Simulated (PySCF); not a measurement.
**Excitation energy of At by level of theory**

At [Xe] 4f14 5d10 6s2 6p5 (2P) → At [Xe] 4f14 5d10 6s1 6p6 (2S), as a difference of total energies. All numbers are calculated (PySCF 2.14, scalar relativity through the core potential, in aug-cc-pVTZ-PP with one added diffuse shell each of d, f type with ECP60MDF (6s5p5d3f, 67 functions)). Correlated levels: valence: 5s2 5p6 5d10 frozen. The calculations carry no spin-orbit coupling.

```json
{"method": "UHF", "excitation energy (eV)": "14.723"}
{"method": "LDA", "excitation energy (eV)": "12.738"}
{"method": "PBE", "excitation energy (eV)": "12.680"}
{"method": "PBE0", "excitation energy (eV)": "13.224"}
{"method": "r2SCAN", "excitation energy (eV)": "13.041"}
{"method": "r2SCAN0", "excitation energy (eV)": "13.488"}
{"method": "BHandHLYP", "excitation energy (eV)": "13.708"}
{"method": "M06-2X", "excitation energy (eV)": "14.043"}
{"method": "TPSSh", "excitation energy (eV)": "12.952"}
{"method": "MP2 (valence)", "excitation energy (eV)": "13.043"}
{"method": "SCS-MP2 (valence)", "excitation energy (eV)": "12.826"}
```

**Question.** How much does correlation contribute at MP2 (valence)?

**Answer.** 13.043 − (14.723) = -1.680 eV, measured against UHF.

The upper state lies above the first ionisation limit, where it may autoionise and the basis confines it.
